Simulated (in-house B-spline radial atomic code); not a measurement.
Ionisation energies along the 56-electron series, configuration [Kr] 4d10 4f10, as differences of self-consistent energies. NIST's values go from ground level to ground level; the uncertainty of those that are theory runs from under 0.1 % in few-electron ions to several per cent in heavy many-electron ones. Computed with a B-spline radial code for spherical atoms: non-relativistic Hartree-Fock, average of the configuration, point nuclei.

This level leaves out relativity, spin-orbit splitting included, which matters for heavy ions.

```csv
ion,configuration after,ionisation energy (eV),IE/(q+1)² (eV),-ε less Coulomb ΔSCF (eV),tabulated value (eV),tabulated kind,computed minus tabulated (eV)
Yb14+,[Kr] 4d10 4f9,302.3,1.3434,3.452,324,tabulated theory,-21.7
Lu15+,[Kr] 4d10 4f9,341.1,1.3324,3.4624,361,tabulated theory,-19.9
Hf16+,[Kr] 4d10 4f9,381.8,1.3212,3.4741,399,tabulated theory,-17.2
Ta17+,[Kr] 4d10 4f9,424.5,1.3101,3.4867,439,tabulated theory,-14.5
W18+,[Kr] 4d10 4f9,469.0,1.2992,3.4997,462.1,semi-empirical,6.9
Re19+,[Kr] 4d10 4f9,515.4,1.2885,3.5129,520,tabulated theory,-4.6
Os20+,[Kr] 4d10 4f9,563.6,1.278,3.5261,570,tabulated theory,-6.4
Ir21+,[Kr] 4d10 4f9,?,?,?,?,tabulated theory,?
Pt22+,[Kr] 4d10 4f9,665.5,1.2581,3.552,660,tabulated theory,5.5
Au23+,[Kr] 4d10 4f9,719.2,1.2487,3.5645,710,tabulated theory,9.2
Hg24+,[Kr] 4d10 4f9,?,?,?,?,tabulated theory,?
Tl25+,[Kr] 4d10 4f9,832.0,1.2308,3.5886,820,tabulated theory,12.0
Pb26+,[Kr] 4d10 4f9,891.1,1.2223,3.6001,870,tabulated theory,21.1
Bi27+,[Kr] 4d10 4f9,951.9,1.2142,3.6113,930,tabulated theory,21.9
Po28+,[Kr] 4d10 4f9,?,?,?,?,tabulated theory,?
At29+,[Kr] 4d10 4f9,1078.9,1.1988,3.6326,1050,tabulated theory,28.9
Rn30+,[Kr] 4d10 4f9,1145.1,1.1915,3.6427,1110,tabulated theory,35.1
Fr31+,[Kr] 4d10 4f9,1213.0,1.1845,3.6525,1180,tabulated theory,33.0
Ra32+,[Kr] 4d10 4f9,1282.6,1.1778,3.662,1250,tabulated theory,32.6
Ac33+,[Kr] 4d10 4f9,1354.1,1.1713,3.6711,1310,tabulated theory,44.1
```

Task: Fill in the row of Ir21+.

Result: ionisation energy (eV): 613.7; IE/(q+1)² (eV): 1.2679; -ε less Coulomb ΔSCF (eV): 3.5391; tabulated value (eV): 610; computed minus tabulated (eV): 3.7.

Task: Fill in the row of Hg24+.

Result: ionisation energy (eV): 774.7; IE/(q+1)² (eV): 1.2395; -ε less Coulomb ΔSCF (eV): 3.5767; tabulated value (eV): 760; computed minus tabulated (eV): 14.7.

Task: Fill in the row of Po28+.

Result: ionisation energy (eV): 1014.5; IE/(q+1)² (eV): 1.2063; -ε less Coulomb ΔSCF (eV): 3.6221; tabulated value (eV): 990; computed minus tabulated (eV): 24.5.

Cost: 40 timed runs behind this took 0.05 to 0.22 s of wall time each (median 0.09 s), on one thread (processor not recorded).
